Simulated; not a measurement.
Program: an electronic-structure code.

input.yaml

```yaml
crystal:
  periodic: [false, false, false]
  atoms:
    - { symbol: Si, position_ang: [-0.063752, -0.09009, -0.249924] }
    - { symbol: O, position_ang: [0.195307, -0.558014, 1.365446] }
    - { symbol: C, position_ang: [-0.995334, -0.414878, 2.177962] }
    - { symbol: H, position_ang: [-1.853347, -1.024066, 1.821302] }
    - { symbol: H, position_ang: [-0.748816, -0.764085, 3.197464] }
    - { symbol: H, position_ang: [-1.3447, 0.635578, 2.26516] }
    - { symbol: O, position_ang: [1.461831, 0.03594, -0.974733] }
    - { symbol: C, position_ang: [2.312456, -1.089692, -0.633094] }
    - { symbol: H, position_ang: [1.959286, -2.050227, -1.064676] }
    - { symbol: H, position_ang: [3.31383, -0.887252, -1.05466] }
    - { symbol: H, position_ang: [2.428722, -1.236531, 0.460295] }
    - { symbol: O, position_ang: [-0.739833, 1.457827, -0.433661] }
    - { symbol: C, position_ang: [-2.166306, 1.426152, -0.690406] }
    - { symbol: H, position_ang: [-2.767085, 1.171817, 0.208582] }
    - { symbol: H, position_ang: [-2.468217, 2.440166, -1.010413] }
    - { symbol: H, position_ang: [-2.460905, 0.718122, -1.492523] }
    - { symbol: F, position_ang: [-1.002536, -1.197167, -0.984122] }
basis:
  gaussian: { orbitals: STO-3G }
hamiltonian:
  xc: pbe0
  dispersion: d4
md:
  timestep: 50.0
  n_steps: 25
  ensemble: nve
  temperature: 500.0
  initial_velocities: maxwell_boltzmann
  seed: 985554
```

Launched with:

```bash
$ dft run input.yaml --threads 1 --pin off --max-ram 2048MiB --backend cpu --events-out ev --progress --plain --runs-dir out
```

**Question.** Is this a sound run?

**Answer.** The time step is many times too long. The program accepted the input, but its numbers aren't properties of this system. The run was cut off at its time limit.

```
md step     0: t =     0.00 fs  T =   500.0 K  F+E_penalty+E_count = -19726.47368330 eV  E_kin = 0.969450 eV  conserved = -19725.50423331 eV  (22 SCF iters)
[... lines left out ...]
Error: SIGTERM received: run cancelled behind 188 evaluations of the mean field
```

Timing: the PBE0-D4/STO-3G dynamics run behind this (17 atoms in its input) was stopped at its time limit after 90 s of wall time on one thread of Arm Neoverse V2, with a peak memory of 0.18 GiB. The host was shared with other jobs. The program was a development build.
